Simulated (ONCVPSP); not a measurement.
## Pseudopotential generation for phosphorus: ONCV, PBE, scalar-relativistic.

* Element: P (Z = 15)
* Generator: ONCVPSP 4.0.1
* Type: optimised norm-conserving Vanderbilt (ONCV)
* Functional: PBE
* Relativity: scalar-relativistic
* Frozen core: [Ne]
* Valence charge: 5
* Reference configuration: 3s2 3p2 (charge +1)
* Partial waves: 3s: rc 1.35 bohr, ncon 3, nbas 6, qcut 3.8 1/bohr, 1 projector; 3p: rc 1.30 bohr, ncon 3, nbas 7, qcut 5.6 1/bohr, local; d scattering state at 0.24 Ha: rc 1.30 bohr, ncon 4, nbas 7, qcut 8.5 1/bohr, 1 projector
* Local potential: the p channel
* Core correction: Teter function, fcfact 4, rcfact 1.05

Problem. Does the generator finish with these settings?

Solution. Yes, a potential is produced and its reference levels are reproduced.

Problem. Estimate the cutoffs (Ha) at which the residual kinetic energy of the hardest occupied pseudo-wave falls to 1 and 0.1 mHa per electron.

Solution. 19 Ha and 79 Ha.

Problem. Does the potential have ghost states?

Solution. No bound ghost flagged; no localised positive-energy state flagged.

Problem. Tests: 3s2 3p3; 3s2 3p1; 3s2 3p0; 3s2 3p2.5. Which has the largest error in its energy relative to the reference configuration, and how large is it?

Solution. 3s2 3p0, with +29 meV (all-electron minus pseudo) on +48.89 eV.

Run time: the ONCVPSP run behind this took 1.7 s (wall time) on one thread (processor not recorded).
